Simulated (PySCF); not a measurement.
ClGa, singlet, geometry from GFN2-xTB (such geometries of metal compounds can be far from the true shape).

Input for PySCF:
```python
from pyscf import gto, scf, dft, solvent

mol = gto.Mole()
mol.atom = '''
    Ga   -0.000000   -0.000000   -0.768265
    Cl    0.000000    0.000000    1.400953
'''
mol.basis = 'def2-svpd'
mol.charge = 0
mol.spin = 0
mol.verbose = 4
mol.build()

mf = dft.RKS(mol)
mf.xc = 'pbe0'
mf = mf.PCM()
mf.with_solvent.method = 'C-PCM'
mf.with_solvent.eps = 7.4257
mf.kernel()
```

**Question.** What is the computed HOMO energy (PBE0/def2-SVPD, C-PCM(tetrahydrofuran) run with PySCF)?

**Answer.** -7.22 eV

**Question.** Estimate the Mulliken (on the basis functions themselves) charges in atom order that PBE0/def2-SVPD, C-PCM(tetrahydrofuran) returns for this input.

**Answer.** Ga1 0.65, Cl2 -0.65

**Question.** What is the computed number of basis functions (PBE0/def2-SVPD, C-PCM(tetrahydrofuran))?

**Answer.** 65

**Question.** What dipole moment does PBE0/def2-SVPD, C-PCM(tetrahydrofuran) give?

**Answer.** 2.89 D
